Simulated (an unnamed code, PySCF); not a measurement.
Process, species as SMILES: C(CC(C)C)O → C[C](C)CCO + H atom (the C-H bond breaks)

Wanted: bond dissociation energy (electronic), in kcal/mol. Conventions: 6-311+G** with 5d; valence correlation only; UHF or UKS for open shells; spin-orbit terms left out; no dispersion term unless named; six Cartesian d functions in 6-31G* and its kin unless marked 5d; non-relativistic. CBS marks a two-point X^-3 extrapolation of the correlation energy; Hartree-Fock from the larger set. [CCSD(T)-MP2]/basis is that difference in the basis named. Ab initio and DFT rows: single points at B3LYP-D3(BJ) geometries (unnamed code).

Coupled cluster (unnamed code) is a level with limits of its own, used here on species with T1 under 0.025 (0.045 for open shells) and stable references: RI-MP2/CBS(cc-pVTZ,cc-pVQZ)+[CCSD(T)-MP2]/cc-pVTZ.

Value to compare with, RI-MP2/CBS(cc-pVTZ,cc-pVQZ)+[CCSD(T)-MP2]/cc-pVTZ (unnamed code): 104.9 kcal/mol.

| level | program | bond dissociation energy (electronic) (kcal/mol) | difference |
|---|---|---|---|
| HF/6-31G* | unnamed code | 78.6 | -26.3 |
| SVWN5/6-31G* | unnamed code | 110.1 | 5.2 |
| PBE/6-31G* | unnamed code | 98.3 | -6.6 |
| B3LYP/6-31G* | unnamed code | 100.1 | -4.8 |
| B3LYP/6-31G** | unnamed code | 100.9 | -4.0 |
| B3LYP/def2-SVP | unnamed code | 98.8 | -6.1 |
| PBE0/6-31G* | unnamed code | 99.0 | -5.9 |
| PBE0/6-311+G** | unnamed code | 98.1 | -6.8 |
| M06-2X/6-31G* (5d) | PySCF | 103.3 | -1.6 |
| PBE/def2-TZVPD | unnamed code | 96.9 | -8.0 |
| PBE0/def2-TZVPD | unnamed code | 97.8 | -7.1 |

Among the 9 habitual levels, HF/6-31G* lies farthest from RI-MP2/CBS(cc-pVTZ,cc-pVQZ)+[CCSD(T)-MP2]/cc-pVTZ (unnamed code) (-26.3 kcal/mol) and M06-2X/6-31G* (5d) nearest (-1.6); 1 of 9 lie above it, and their mean absolute difference is 7.5 kcal/mol, the median 5.9. One case shows no general order.

The levels are drawn from those run, B3LYP/6-31G* more often than the rest, none by its result; left out are runs that failed, that the program found above a lower state of the same kind, or whose <S^2> lies over 0.5 above the pure value.
